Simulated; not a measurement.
Born–Oppenheimer molecular dynamics of BrCl2H7Si3 (13 atoms, charge 0, multiplicity 1). It starts at the highest image of a converged band, a first-order saddle point between two minima.

Theory: RKS PBE/def2-SVP.

* ensemble: NVE (velocity Verlet)
* time step: 0.5 fs
* steps asked: 200
* starting velocities drawn for: 100 K
* seed: 4858

First frame:

```xyz
13
Properties=species:S:1:pos:R:3
Si -0.201 0.052 -0.278
Cl 0.404 0.499 2.126
Si 2.118 -0.277 -0.590
H 2.483 -1.608 0.007
H 2.419 -0.289 -2.064
H 2.895 0.818 0.089
Si -1.288 2.093 -0.740
H -2.563 1.788 -1.473
H -1.557 2.837 0.535
H -0.380 2.913 -1.620
Cl -0.857 -1.435 -1.643
Br -2.380 -0.653 1.283
H -1.108 -0.035 2.148
```

Task: What does the run give?

Result: All steps were run.

```yaml
steps_done: 200
time_covered: 100 fs
mean_temperature_over_the_second_half: 91 K
spread_of_the_potential_energy_over_the_second_half: 5.0 meV per atom
mean_potential_energy_of_the_second_half_above_the_start: 1.1 meV per atom
```

The conserved energy stayed within 0.066 meV per atom of its start (net change 0.016 meV per atom), so the integration is sound. A run of 0.1 ps of so small a system gives no equilibrium averages. The orbitals stay closed-shell, which can raise the energy where a bond breaks towards radicals; this wasn't checked here.

Task: What happens to the structure?

Result: Between its relaxed ends the band would form Si1–Br12, Cl2–H13 and break Si1–Cl2, Br12–H13. These pairs go: Si1–Br12 2.77 → 2.95 Å, Cl2–H13 1.60 → 2.07 Å, Si1–Cl2 2.52 → 2.28 Å, Br12–H13 1.66 → 1.46 Å. In the last frame they stand as before the step (other bonds may differ from the relaxed reactants and products). It ends as BrH + Cl2H6Si3. Pairs count as bonded within 1.25 times the sum of covalent radii (0.12 Å more for H–H). Another seed would give other details.

Task: How do temperature and energy run in time?

Result: 
```json
{"time (fs)": "0", "T (K)": "100", "potential energy less start (eV)": "0.000", "conserved less start (meV/atom)": "0.00"}
{"time (fs)": "5", "T (K)": "54", "potential energy less start (eV)": "0.066", "conserved less start (meV/atom)": "0.04"}
{"time (fs)": "10", "T (K)": "34", "potential energy less start (eV)": "0.094", "conserved less start (meV/atom)": "0.05"}
{"time (fs)": "15", "T (K)": "74", "potential energy less start (eV)": "0.037", "conserved less start (meV/atom)": "0.00"}
{"time (fs)": "20", "T (K)": "36", "potential energy less start (eV)": "0.092", "conserved less start (meV/atom)": "0.05"}
{"time (fs)": "25", "T (K)": "37", "potential energy less start (eV)": "0.090", "conserved less start (meV/atom)": "0.04"}
{"time (fs)": "30", "T (K)": "68", "potential energy less start (eV)": "0.046", "conserved less start (meV/atom)": "0.01"}
{"time (fs)": "35", "T (K)": "36", "potential energy less start (eV)": "0.092", "conserved less start (meV/atom)": "0.06"}
{"time (fs)": "40", "T (K)": "55", "potential energy less start (eV)": "0.064", "conserved less start (meV/atom)": "0.04"}
{"time (fs)": "45", "T (K)": "68", "potential energy less start (eV)": "0.045", "conserved less start (meV/atom)": "0.01"}
{"time (fs)": "50", "T (K)": "22", "potential energy less start (eV)": "0.112", "conserved less start (meV/atom)": "0.06"}
{"time (fs)": "55", "T (K)": "53", "potential energy less start (eV)": "0.067", "conserved less start (meV/atom)": "0.03"}
{"time (fs)": "60", "T (K)": "68", "potential energy less start (eV)": "0.046", "conserved less start (meV/atom)": "0.02"}
{"time (fs)": "65", "T (K)": "34", "potential energy less start (eV)": "0.095", "conserved less start (meV/atom)": "0.06"}
{"time (fs)": "70", "T (K)": "75", "potential energy less start (eV)": "0.036", "conserved less start (meV/atom)": "0.02"}
{"time (fs)": "75", "T (K)": "86", "potential energy less start (eV)": "0.021", "conserved less start (meV/atom)": "0.03"}
{"time (fs)": "80", "T (K)": "65", "potential energy less start (eV)": "0.050", "conserved less start (meV/atom)": "0.06"}
{"time (fs)": "85", "T (K)": "115", "potential energy less start (eV)": "-0.020", "conserved less start (meV/atom)": "0.02"}
{"time (fs)": "90", "T (K)": "131", "potential energy less start (eV)": "-0.043", "conserved less start (meV/atom)": "0.03"}
{"time (fs)": "95", "T (K)": "139", "potential energy less start (eV)": "-0.055", "conserved less start (meV/atom)": "0.06"}
{"time (fs)": "100", "T (K)": "205", "potential energy less start (eV)": "-0.149", "conserved less start (meV/atom)": "0.02"}
```

The run took 8 min on 4 threads of Arm Neoverse V2, with other jobs on the host, peak memory 0.29 GiB.
